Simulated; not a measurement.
All-electron atom: Th17+ in [Xe] 4f14 5d5. All-electron calculation, Dirac Kohn-Sham, exchange-only PBE, spin-unpolarised, spherical densities, finite nucleus; open shells fill j = l - 1/2 first; Fermi nuclear charge, rms radius 5.7848 fm. Program: a radial shooting solver on a logarithmic mesh with Libxc functionals.

X-ray form factor f0, the Fourier transform of the density (f0(0) = 73):

| sin(theta)/lambda (1/angstrom) | f0 (electrons) |
|---|---|
| 0.05 | 72.742 |
| 0.1 | 71.978 |
| 0.15 | 70.743 |
| 0.2 | 69.089 |
| 0.25 | 67.084 |
| 0.3 | 64.804 |
| 0.4 | 59.738 |
| 0.5 | 54.477 |
| 0.6 | 49.454 |
| 0.8 | 40.927 |
| 1 | 34.426 |
| 1.25 | 28.207 |
| 1.5 | 23.386 |
| 2 | 17.155 |

The calculation behind this took 0.15 s (wall time) on one thread (processor not recorded).
